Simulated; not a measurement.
Input:

Input:
```yaml
crystal:
  periodic: [false, false, false]
  atoms:
    - {symbol: W, position_ang: [0.09768715, -0.08947022, 0.10273409]}
    - {symbol: O, position_ang: [0.65987391, 0.61631571, -1.35584027]}
    - {symbol: O, position_ang: [-1.56348005, 0.21128385, 0.40554995]}
basis:
  gaussian:
    orbitals: def2-TZVPD
hamiltonian:
  xc: {name: BHLYP}
total_charge: -1
magnetization: {spin_polarized: true, initial_magnetization: 1}
```

Q: What final total energy does it print?

A: -217.46733 Eh (BHLYP/def2-TZVPD). The basis has 123 functions.

This state (charge -1, doublet) is run at the relaxed geometry of the species with charge 0 and multiplicity 3.

The determinant is spin-contaminated: <S^2> is 1.00 against 0.75 for a pure state.
